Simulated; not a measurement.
# 1,2-elimination

Start structure (CH6BNS, closed shell), relaxed at PBE0-D4/def2-TZVP:

```json
{"atom": "B1", "x (Å)": "0.6081", "y (Å)": "-0.7376", "z (Å)": "-0.2029"}
{"atom": "S2", "x (Å)": "1.9497", "y (Å)": "-1.1296", "z (Å)": "-1.3681"}
{"atom": "N3", "x (Å)": "-0.0237", "y (Å)": "0.4977", "z (Å)": "-0.2645"}
{"atom": "C4", "x (Å)": "-1.0974", "y (Å)": "0.9410", "z (Å)": "0.5928"}
{"atom": "H5", "x (Å)": "0.2604", "y (Å)": "1.1768", "z (Å)": "-0.9538"}
{"atom": "H6", "x (Å)": "0.2689", "y (Å)": "-1.5395", "z (Å)": "0.6151"}
{"atom": "H7", "x (Å)": "2.1908", "y (Å)": "-2.3621", "z (Å)": "-0.9025"}
{"atom": "H8", "x (Å)": "-0.8176", "y (Å)": "1.8334", "z (Å)": "1.1614"}
{"atom": "H9", "x (Å)": "-2.0017", "y (Å)": "1.1712", "z (Å)": "0.0207"}
{"atom": "H10", "x (Å)": "-1.3373", "y (Å)": "0.1488", "z (Å)": "1.3017"}
```

The step: CH₆BNS ([CH3][NH][BH][SH]) → CH₄BN ([BH][N][CH3]) + H₂S; bonds formed: S2–H5; bonds broken: B1–S2, N3–H5. Basis: def2-TZVPP and def2-QZVPP; cores frozen in the correlated methods. Extrapolation: Hartree–Fock as exp(−7.88 √X), correlation as X^−2.97. Energies below are by CCSD(T) at an estimated basis limit (MP2 extrapolated from triple and quadruple zeta, plus CCSD(T) − MP2 in triple zeta).

Task: What are the electronic barrier and the energy of the step, from the start structure to the end structure? (Judge from chemistry; the value comes from the calculation.)

Result: The calculation gives: Barrier 274.2 kJ/mol; step energy 181.9 kJ/mol (uphill); reverse barrier, their difference, 92.3 kJ/mol. Barrier and step energy count from the start structure, the reverse barrier from the end structure.

The saddle point: One imaginary mode of 581i cm⁻¹.
```csv
pair,start (Å),saddle (Å),end (Å)
S2–H5,2.89,1.41,1.35
B1–S2,1.82,2.04,4.01
N3–H5,1.01,1.78,2.44
```

Zero-point energy (harmonic, PBE0-D4): ZPE is 205.4 kJ/mol at the start and 186.0 kJ/mol at the saddle, so the barrier goes from 274.2 to 254.8 kJ/mol.

First-order rate constant out of the start structure at 498 K by transition-state theory, with harmonic vibrational free energies alone and no tunnelling: ΔA‡ = 255.0 kJ/mol, so k = (kB T/h) exp(−ΔA‡/kB T) ≈ 10^-14 s⁻¹ (an order of magnitude at best: rotation, the number of equivalent paths and anharmonicity are left out).

The T1 diagnostic stays at or below 0.015.

Labels in which every atom is bracketed show which atoms are joined, not bond orders.

For scale, one of the runs: CCSD(T)/def2-TZVPP, 219 basis functions, launched by `dft run in.yaml --threads 4 --pin off --events-out ev --progress --plain --max-ram 9574MiB`. The run took 62 s on 4 CPU threads of an Arm Neoverse V1 (shared host), with 3.3 GiB of host memory at its peak.
